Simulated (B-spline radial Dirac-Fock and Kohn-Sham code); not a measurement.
Calculated with a radial atomic solver, using ΔSCF Dirac-Fock with Breit, self-energy and vacuum polarisation, finite nucleus, configuration average. Free atoms and ions in their tabulated ground configurations, energies from the vacuum level.

**Question.** Order these levels by binding energy, lowest first.
A. Sn⁷⁺ 3p1/2
B. Tm⁺ 3p3/2
C. Sm³⁺ 3p3/2
D. Ce⁵⁺ 3s
E. Rb⁺ 2p3/2
F. Es³⁺ 4p1/2

**Answer.** A (885.3 eV), C (1461.7 eV), D (1516.9 eV), F (1731.1 eV), E (1818.3 eV), B (1891.1 eV).
